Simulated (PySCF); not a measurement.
## ZnAt and its ions

PBE0; PySCF, scalar-relativistic core potentials, basis sets Zn def2-SVP, At def2-SVP with ECP60. Neutral (UKS): doublet (σ ↑), Re = 2.611 Å, ωe = 191 cm⁻¹, De = 1.39 eV, HOMO -6.01 eV, LUMO -3.40 eV.

ZnAt⁺ (UKS): singlet (closed shell), Re = 2.476 Å, ωe = 241 cm⁻¹. The energies at the minima are -2041.40317 hartree for ZnAt and -2041.10884 for ZnAt⁺.

(1) Work out the adiabatic ionisation energy, without and with harmonic zero-point energies (1 hartree = 27.2114 eV, 1 eV = 8065.5 cm⁻¹), and the change of the bond length.

Spin–orbit coupling is left out, which matters for elements this heavy, above all for dissociation energies. States were picked by a PBE0 search and need not be the measured ground states.

## Answers

(1) At PBE0: 0.29433 hartree = 8.009 eV between the minima; the zero-point term (241.0 − 191.0)/2 cm⁻¹ = +0.003 eV makes it 8.012 eV. Re changes by -13.5 pm against the neutral. The electron leaves a σ orbital, and the shorter bond of the ion fits an antibonding orbital, or a change in how ionic the bond is.
